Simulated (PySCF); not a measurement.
Al(F)2(Me)(SH2) (CH5AlF2S), SMILES S.[F][Al]([F])[CH3] (of its parts, which are bonded in the computed structure), neutral, multiplicity 1. Atoms are numbered in the order given.

```xyz
10

Al     0.1739     0.6626     0.0000
F      1.0887     0.4711    -1.4132
F      1.0887     0.4711     1.4132
C     -1.4567     1.7220     0.0000
H     -2.0756     1.5160     0.8976
H     -2.0756     1.5160    -0.8976
H     -1.2264     2.8081     0.0000
S     -0.5338    -1.8319     0.0000
H      0.4008    -1.9780    -0.9843
H      0.4008    -1.9780     0.9843
```
Charge 0, spin multiplicity 1.

Geometry: PBE-D3(BJ)/def2-SVP. The structure was generated by enumeration; whether it is a known compound was not checked.

These are PBE-D3(BJ)/def2-SVP (PySCF 2.14.0) values and carry that method's errors.

Frequencies are harmonic and unscaled.

```tsv
mode	ν (cm⁻¹)	IR (km/mol)	moving atoms (share of kinetic energy)
1	71	1.6	F 54 %, H 27 %, S 13 %
2	90	0.0	H 92 %
3	93	6.9	C 31 %, S 21 %, H 21 %, F 20 %
4	152	10.0	H 73 %, F 12 %
5	178	9.1	S 52 %, F 27 %, H 15 %
6	183	12.8	H 37 %, F 35 %, C 15 %, Al 12 %
7	231	47.9	F 63 %, Al 14 %, H 9 %
8	267	115.7	Al 62 %, F 19 %, H 11 %
9	378	17.6	H 76 %, F 9 %
10	392	3.3	H 89 %
11	578	15.1	C 42 %, F 38 %, H 14 %
12	646	117.9	H 72 %, C 20 %
13	659	16.6	H 72 %, C 20 %, F 8 %
14	796	106.7	Al 48 %, F 39 %
15	871	122.3	Al 52 %, F 44 %
16	1144	0.1	H 97 %
17	1171	25.9	H 78 %, C 22 %
18	1380	0.4	H 96 %
19	1382	2.4	H 96 %
20	2600	13.9	H 97 %
21	2622	15.5	H 97 %
22	2970	2.5	H 97 %
23	3066	4.8	H 91 %, C 9 %
24	3072	6.0	H 91 %, C 9 %
```
